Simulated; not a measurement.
Isolated molecules relaxed with PBE0-D4/def2-TZVP; ΔE leaves out vibrations. CCSD(T)/CBS is the MP2 limit (def2-TZVPP, def2-QZVPP) plus CCSD(T) − MP2 in def2-TZVPP, frozen cores. This one scheme is used for every species. Functionals use def2-TZVPP. def2 core potentials past Kr. For Sn outer-core shells are correlated without core-valence functions, which leaves a few kJ/mol of doubt a bond. One conformer a species, not always the lowest.

Reaction (ligand exchange at the Sn–C bond): `Cl[CH2][SnH3]` + `CCN` → `CC[NH][SnH3]` + `CCl`

`Cl[CH2][SnH3]`:

```xyz
8

Cl   -1.785   -1.447   -0.484
C    -0.076   -1.100   -0.122
Sn    0.229    1.020    0.144
H     0.520   -1.478   -0.951
H     0.188   -1.648    0.781
H    -0.218    1.811   -1.296
H     1.881    1.301    0.485
H    -0.738    1.542    1.444
```

`CCN`:

```xyz
10

C     0.541    0.610   -0.697
C     0.252   -0.170    0.576
N    -1.046   -0.822    0.638
H     1.533    1.070   -0.669
H    -0.194    1.408   -0.841
H     0.499   -0.043   -1.574
H     0.333    0.495    1.442
H     1.019   -0.939    0.718
H    -1.150   -1.472   -0.132
H    -1.787   -0.138    0.541
```

`CC[NH][SnH3]`:

```xyz
13

C    -1.884    0.389   -0.786
C    -0.637   -0.362   -0.358
N     0.283    0.512    0.351
Sn    2.146   -0.176    0.763
H    -2.563   -0.261   -1.343
H    -1.619    1.242   -1.413
H    -2.426    0.767    0.086
H    -0.935   -1.249    0.225
H    -0.126   -0.743   -1.249
H    -0.167    0.922    1.160
H     2.914    1.034    1.686
H     2.899   -0.415   -0.748
H     2.114   -1.661    1.625
```

`CCl`:

Cartesian coordinates in Å:
```
C 0.135 -0.024 0.049
Cl -1.508 0.268 -0.550
H 0.727 0.875 -0.105
H 0.564 -0.857 -0.504
H 0.081 -0.263 1.109
```

```json
{"level": "PBE0-D4", "ΔE (kJ/mol)": "-13.0"}
{"level": "CAM-B3LYP-D4", "ΔE (kJ/mol)": "-18.2"}
{"level": "ωB97M-V", "ΔE (kJ/mol)": "-14.2"}
{"level": "BLYP", "ΔE (kJ/mol)": "-16.0"}
{"level": "r2SCAN", "ΔE (kJ/mol)": "-15.3"}
{"level": "HF/def2-SVP", "ΔE (kJ/mol)": "-16.5"}
{"level": "CCSD(T)/def2-SVP", "ΔE (kJ/mol)": "-17.9"}
{"level": "CCSD/def2-TZVPP", "ΔE (kJ/mol)": "-16.3"}
```

Q: What does CCSD(T)/CBS give? (An estimate is asked.)

A: The calculation gave: -17.1 kJ/mol. The listed levels differ from it by 4.1, -1.1, 2.9, 1.1, 1.8, 0.6, -0.8, 0.8 kJ/mol.

Largest T1 diagnostic among the species: 0.012.

In def2-TZVPP, CCSD(T) changes the Hartree–Fock value by +4.3 kJ/mol (the triples alone add −0.1 kJ/mol) and MP2 changes it by +3.3 kJ/mol. Leaving LDA and LC-ωPBE aside and taking each functional with its dispersion term where it has one, the values, not all of them listed here, spread over 6.2 kJ/mol, from B97M-V to HSE06-D4.

CCSD(T)/CBS has its own doubt, a few kJ/mol and more with outer-core shells, so smaller differences from it don't rank the levels.

Wall-clock times of runs on species here (5 to 13 atoms): HSE06-D4/def2-TZVPP single point, 1.6 s on 2 threads; CCSD(T)/def2-SVP single point (4 runs), 0.45 to 11 s each on 2 to 4 threads; B3LYP-D4/def2-TZVPP single point (4 runs), 1.6 to 6 s each on 2 to 4 threads; wB97M-V/def2-TZVPP single point (4 runs), 4.1 to 14 s each on 2 to 4 threads; CCSD(T)/def2-QZVPP single point, 28 s on 2 threads; PBE0-D4/def2-TZVP vibrational analysis (4 runs), 16 s to 3.5 min each on 2 to 4 threads. The processor was Arm Neoverse V2 (where recorded). Some hosts were shared, and the program was a development build.
